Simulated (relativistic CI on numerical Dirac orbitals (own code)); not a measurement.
# Electric-dipole transitions in Rg⁸⁴⁺

Computed by Dirac-Coulomb-Breit CI, orbitals from a KLI potential per configuration, QED by a radiative potential, unscaled Slater integrals (own radial code, finite nucleus).

Configuration list (outside the closed core [Ne]): 3s2.3p6.3d9, 3s2.3p5.3d10, 3s.3p6.3d10, 3s2.3p6.3d8.4s, 3s2.3p6.3d8.4p, 3s2.3p6.3d8.4d, 3s2.3p4.3d10.4s, 3s2.3p5.3d9.4s, 3s2.3p6.3d8.4f, 3s2.3p6.3d7.4s2, 3s2.3p4.3d10.4p, 3s2.3p5.3d9.4p, 3s2.3p6.3d7.4s.4p, 3s2.3p4.3d10.4d, 3s2.3p6.3d7.4s.4d, 3s.3p5.3d10.4s. Levels of other configurations are missing.

| λ vac (Å) | Lower | Upper | A (s⁻¹) | gf | Branching (%) |
| --- | --- | --- | --- | --- | --- |
| 2.0871 | 3s2.3p6.3d9 2D_5/2 [1] | 3s2.3p6.3d8.4f 2F°_7/2 [153] | 1.06e+15 | 5.54e+00 | 99.9 |
| 2.0927 | 3s2.3p6.3d9 2D_5/2 [1] | 3s2.3p6.3d8.4f 2F°_7/2 [152] | 1.04e+15 | 5.46e+00 | 99.9 |
| 2.0928 | 3s2.3p6.3d9 2D_5/2 [1] | 3s2.3p6.3d8.4f 2D°_5/2 [151] | 1.78e+15 | 7.03e+00 | 100.0 |
| 2.1003 | 3s2.3p6.3d9 2D_5/2 [1] | 3s2.3p6.3d8.4f 2D°_3/2 [149] | 5.46e+14 | 1.44e+00 | 99.9 |
| 2.1014 | 3s2.3p6.3d9 2D_5/2 [1] | 3s2.3p6.3d8.4f 2P°_3/2 [148] | 5.84e+14 | 1.55e+00 | 99.9 |
| 2.4378 | 3s2.3p6.3d9 2D_3/2 [2] | 3s2.3p5.3d9.4s 2F°_5/2 [77] | 2.84e+14 | 1.52e+00 | 99.5 |
| 2.4389 | 3s2.3p6.3d9 2D_5/2 [1] | 3s2.3p5.3d9.4s 2D°_5/2 [40] | 2.69e+14 | 1.44e+00 | 99.8 |
| 2.4461 | 3s2.3p5.3d10 2P°_3/2 [3] | 3s2.3p4.3d10.4s 2P_3/2 [180] | 3.99e+14 | 1.43e+00 | 98.1 |
| 2.4516 | 3s2.3p6.3d9 2D_5/2 [1] | 3s2.3p5.3d9.4s 2F°_7/2 [36] | 2.17e+14 | 1.57e+00 | 99.1 |
| 4.0321 | 3s2.3p5.3d10 2P°_3/2 [3] | 3s.3p6.3d10 2S_1/2 [14] | 2.51e+14 | 1.22e+00 | 99.6 |
| 10.069 | 3s2.3p6.3d8.4p 4D°_7/2 [10] | 3s2.3p6.3d8.4d 4P_5/2 [66] | 3.75e+13 | 3.42e+00 | 93.2 |
| 10.072 | 3s2.3p6.3d8.4p 4D°_7/2 [10] | 3s2.3p6.3d8.4d 4F_7/2 [65] | 2.12e+13 | 2.58e+00 | 60.4 |
| 10.102 | 3s2.3p6.3d8.4p 2G°_9/2 [11] | 3s2.3p6.3d8.4d 2G_9/2 [64] | 1.81e+13 | 2.76e+00 | 61.1 |
| 10.114 | 3s2.3p6.3d8.4p 2F°_5/2 [13] | 3s2.3p6.3d8.4d 2G_7/2 [68] | 2.64e+13 | 3.24e+00 | 94.1 |
| 10.145 | 3s2.3p6.3d8.4p 4G°_7/2 [24] | 3s2.3p6.3d8.4d 4H_9/2 [121] | 2.74e+13 | 4.23e+00 | 98.6 |
| 10.159 | 3s2.3p6.3d8.4p 2G°_9/2 [11] | 3s2.3p6.3d8.4d 2H_11/2 [63] | 2.75e+13 | 5.10e+00 | 99.7 |
| 10.177 | 3s2.3p6.3d8.4p 2H°_9/2 [28] | 3s2.3p6.3d8.4d 2I_11/2 [129] | 2.74e+13 | 5.11e+00 | 99.7 |
| 10.551 | 3s2.3p6.3d8.4s 2F_7/2 [6] | 3s2.3p6.3d8.4p 2D°_5/2 [51] | 3.19e+13 | 3.19e+00 | 79.7 |
| 10.570 | 3s2.3p6.3d8.4s 4F_9/2 [5] | 3s2.3p6.3d8.4p 2F°_7/2 [48] | 1.53e+13 | 2.05e+00 | 42.0 |
| 10.625 | 3s2.3p6.3d8.4s 2F_7/2 [6] | 3s2.3p6.3d8.4p 2F°_7/2 [48] | 1.56e+13 | 2.11e+00 | 42.8 |
| 10.668 | 3s2.3p6.3d8.4s 4F_9/2 [5] | 3s2.3p6.3d8.4p 4F°_9/2 [46] | 1.71e+13 | 2.91e+00 | 63.4 |
| 10.684 | 3s2.3p6.3d8.4s 2S_1/2 [9] | 3s2.3p6.3d8.4p 2P°_3/2 [54] | 2.83e+13 | 1.94e+00 | 94.0 |
| 10.699 | 3s2.3p6.3d8.4s 2D_5/2 [7] | 3s2.3p6.3d8.4p 2D°_5/2 [50] | 1.53e+13 | 1.58e+00 | 42.1 |
| 10.700 | 3s2.3p6.3d8.4s 2D_5/2 [7] | 3s2.3p6.3d8.4p 2F°_7/2 [49] | 2.15e+13 | 2.95e+00 | 84.8 |
| 10.724 | 3s2.3p6.3d8.4s 2F_7/2 [6] | 3s2.3p6.3d8.4p 4F°_9/2 [46] | 9.85e+12 | 1.70e+00 | 36.6 |
| 10.730 | 3s2.3p6.3d8.4s 4P_5/2 [18] | 3s2.3p6.3d8.4p 4D°_7/2 [93] | 2.30e+13 | 3.18e+00 | 86.9 |
| 10.745 | 3s2.3p6.3d8.4s 4F_7/2 [16] | 3s2.3p6.3d8.4p 4G°_9/2 [85] | 2.43e+13 | 4.20e+00 | 99.7 |
| 10.749 | 3s2.3p6.3d8.4s 4F_9/2 [5] | 3s2.3p6.3d8.4p 4G°_11/2 [45] | 2.42e+13 | 5.03e+00 | 100.0 |
| 10.752 | 3s2.3p5.3d9.4s 4F°_9/2 [35] | 3s2.3p5.3d9.4p 4G_11/2 [181] | 2.26e+13 | 4.70e+00 | 81.8 |
| 10.773 | 3s2.3p6.3d8.4s 2G_9/2 [20] | 3s2.3p6.3d8.4p 2H°_11/2 [95] | 2.41e+13 | 5.04e+00 | 100.0 |

Terms are leading LS components. Brackets give the number of a level in order of energy, since labels repeat. The list gives strong lines, with weight on those to low levels, without lines whose two gauges differ by over a factor of 2.5, among the lowest 200 of 924 levels, so that lines to higher ones, which can be the strongest, are missing. Levels whose partners in the same complex of configurations lie outside the list can be far off, and so can their lines. Rates are taken at the computed energies, electric ones in the length gauge.

At this charge energies of transitions that change n are usually good to better than 1 %, and those within a shell (Δn = 0) to a few per cent.

LS names give the leading component of a level, which can be under half, so a name can repeat, a term be missing and a line seem to break the LS rules.

Time and hardware: the run behind this took 1.8 s of wall time on one thread (processor not recorded).
